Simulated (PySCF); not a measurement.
Distances in Å between the heavy atoms of a computed structure (PBE0-D3(BJ)/def2-SVP; lower triangle, same order across):
```
C1    0.00
C2    1.52  0.00
C3    2.53  1.52  0.00
C4    2.53  1.52  2.48  0.00
O5    2.96  2.46  3.77  1.44  0.00
C6    3.45  3.45  4.70  2.43  1.42  0.00
Al7   4.01  3.47  4.83  3.00  1.99  2.98  0.00
```

Hydrogens: 3 on C1, 1 on C2, 3 on C3, 2 on C4, 3 on C6, 3 on Al7.

Charge 0, singlet.

Which heavy atoms are bonded, and with what formal order?

C1–C2 (single); C2–C3 (single); C2–C4 (single); C4–O5 (single); O5–C6 (single); O5–Al7 (single).

Which species is it?

`CC(C)C[O+](C)[AlH3-]`, C5H15AlO.

Classify the heavy atoms.

C1/C3: methyl carbon; C2: sp3 CH carbon; C4: sp3 carbon bound to oxygen; O5: oxygen bonded to Al and 2 C; C6: O-methyl carbon; Al7: aluminium bonded to O and 3 H.

Conformer computed: `[CH3:1][CH:2]([CH3:3])[CH2:4][O+:5]([CH3:6])[AlH3-:7]`: C1–C2–C4–O5 57°, C2–C4–O5–C6 -111°.

The PBE0-D3(BJ)/def2-SVP geometry optimisation behind this (22 atoms in its input) took 8.1 min of wall time on one thread of Arm Neoverse V1, with a peak memory of 0.81 GiB. The host was shared with other jobs.
